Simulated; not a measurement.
Two structures of C₂H₁₁AsSi, singlet, reached by relaxing down either side of one saddle point (PBE0-D4/def2-TZVP). Energies are electronic, without zero-point energy. Program: an electronic-structure code. Basis: def2-TZVPP and def2-QZVPP. Cores are frozen in the correlated methods. Filled d shells of the heavier atoms are correlated. The def2 sets are not built for correlating such inner shells, so the correlated values are less sure here. Extrapolation: Hartree–Fock as exp(−7.88 √X), correlation as X^−2.97. First:

```tsv
atom	x (Å)	y (Å)	z (Å)
Si1	-0.3586	-0.6377	-1.0948
C2	1.2318	-1.4200	-0.4959
H3	-0.9031	-1.4252	-2.2387
H4	-1.3809	-0.6913	-0.0077
C5	-0.0982	1.1383	-1.6214
H6	-1.7757	1.3052	2.3214
As7	-0.3160	0.9273	2.5123
H8	1.0678	-2.4519	-0.1772
H9	1.6393	-0.8626	0.3512
H10	1.9832	-1.4276	-1.2895
H11	0.6217	1.1986	-2.4415
H12	0.2850	1.7328	-0.7884
H13	-1.0335	1.5900	-1.9600
H14	-0.2872	1.4896	3.9267
H15	-0.6755	-0.4655	3.0035
```

Second:

```json
{"atom": "Si1", "x (Å)": "-1.5449", "y (Å)": "0.6542", "z (Å)": "-0.1813"}
{"atom": "C2", "x (Å)": "1.8288", "y (Å)": "-1.7196", "z (Å)": "0.2004"}
{"atom": "H3", "x (Å)": "-1.7193", "y (Å)": "-0.8222", "z (Å)": "-0.1049"}
{"atom": "H4", "x (Å)": "-2.8727", "y (Å)": "1.2556", "z (Å)": "-0.4872"}
{"atom": "C5", "x (Å)": "-0.3071", "y (Å)": "1.0981", "z (Å)": "-1.5126"}
{"atom": "H6", "x (Å)": "0.7735", "y (Å)": "-1.7774", "z (Å)": "0.4661"}
{"atom": "As7", "x (Å)": "-0.8472", "y (Å)": "1.5713", "z (Å)": "1.8877"}
{"atom": "H8", "x (Å)": "1.9369", "y (Å)": "-1.8039", "z (Å)": "-0.8808"}
{"atom": "H9", "x (Å)": "2.3692", "y (Å)": "-2.5336", "z (Å)": "0.6827"}
{"atom": "H10", "x (Å)": "2.2387", "y (Å)": "-0.7668", "z (Å)": "0.5356"}
{"atom": "H11", "x (Å)": "0.6709", "y (Å)": "0.6654", "z (Å)": "-1.2921"}
{"atom": "H12", "x (Å)": "-0.1931", "y (Å)": "2.1817", "z (Å)": "-1.5881"}
{"atom": "H13", "x (Å)": "-0.6349", "y (Å)": "0.7202", "z (Å)": "-2.4840"}
{"atom": "H14", "x (Å)": "-1.8987", "y (Å)": "0.7912", "z (Å)": "2.6639"}
{"atom": "H15", "x (Å)": "0.2002", "y (Å)": "0.4858", "z (Å)": "2.0948"}
```

Question: Which bonds change from the first to the second?

Answer: C₂H₈Si (C[SiH2]C) + AsH₃ → CH₇AsSi ([CH3][SiH2][AsH2]) + CH₄; bonds formed: Si1–As7, C2–H6; bonds broken: Si1–C2, H6–As7.

Question: Give the saddle point's structure and its height above each. (Judge from chemistry; the value comes from the calculation.)

Answer: The calculation gives: 65.99 kcal/mol above the first and 74.36 kcal/mol above the second (CCSD(T) at an estimated basis limit (MP2 extrapolated from triple and quadruple zeta, plus CCSD(T) − MP2 in triple zeta)).
Si1  (-0.708, -0.222, -0.619)
C2  (0.827, -1.485, 0.251)
H3  (-0.551, -1.186, -1.774)
H4  (-2.077, -0.520, -0.136)
C5  (-0.214, 1.404, -1.381)
H6  (0.222, -0.439, 0.781)
As7  (-0.625, 1.132, 1.829)
H8  (0.270, -2.412, 0.124)
H9  (1.352, -1.508, 1.212)
H10  (1.549, -1.329, -0.549)
H11  (0.853, 1.578, -1.215)
H12  (-0.761, 2.242, -0.947)
H13  (-0.383, 1.363, -2.461)
H14  (-0.618, -0.022, 2.830)
H15  (0.863, 1.403, 2.055)
(Å)

No T1 diagnostic of these runs exceeds 0.012.

Labels in which every atom is bracketed show which atoms are joined, not bond orders.

For scale, one of the runs: CCSD(T)/def2-TZVPP, 306 basis functions, launched by `dft run in.yaml --threads 8 --pin off --events-out ev --progress --plain --max-ram 19148MiB`. Hardware: 8 CPU threads of an Arm Neoverse V2, shared host. Wall time 4.9 min; peak host memory 10 GiB.
